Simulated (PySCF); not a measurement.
H2Si2, singlet, geometry from GFN2-xTB. Base run: B3LYP/def2-SVPD, polarisability (PySCF).

PySCF was given this input:
```python
from pyscf import gto, scf, dft
from pyscf.prop import polarizability

mol = gto.Mole()
mol.atom = '''
    Si    0.592711    0.958450   -0.039266
    Si   -0.590850   -0.957602   -0.073270
    H     1.727581    0.444229    0.819916
    H    -1.753624   -0.456103    0.755588
'''
mol.basis = 'def2-svpd'
mol.charge = 0
mol.spin = 0
mol.verbose = 4
mol.build()

mf = dft.RKS(mol)
mf.xc = 'b3lyp'
mf.kernel()
alpha = mf.Polarizability().polarizability()[2, 2]
print('alpha_zz =', alpha)
```

Variants of this job, named by their change:

```csv
change,alpha_zz (bohr³),basis functions
base,55.00,64
basis = cc-pVDZ,(withheld),(withheld)
finite field (a.u.) = 0.001; conv_tol = 1e-6,55.00,64
basis = 6-31G,36.16,30
finite field (a.u.) = 0.02; conv_tol = 1e-11,55.07,64
"functional = lda,vwn",56.47,64
basis = STO-3G,(withheld),(withheld)
basis = 6-31G*,37.42,40
basis = 6-31+G*,44.17,48
functional = pbe0,55.52,64
finite field (a.u.) = 0.05; conv_tol = 1e-11,55.45,64
finite field (a.u.) = 2e-4; conv_tol = 1e-11,55.00,64
```

**Question.** Fill in the missing entries.

**Answer.** 
- basis = cc-pVDZ, alpha_zz (bohr³): 40.44
- basis = cc-pVDZ, basis functions: 46
- basis = STO-3G, alpha_zz (bohr³): 17.35
- basis = STO-3G, basis functions: 20

Finite-field rows take the second difference of the energy in a field along z; a small field with loose convergence shows SCF noise divided by the square of the field, and a large one adds hyperpolarisability.
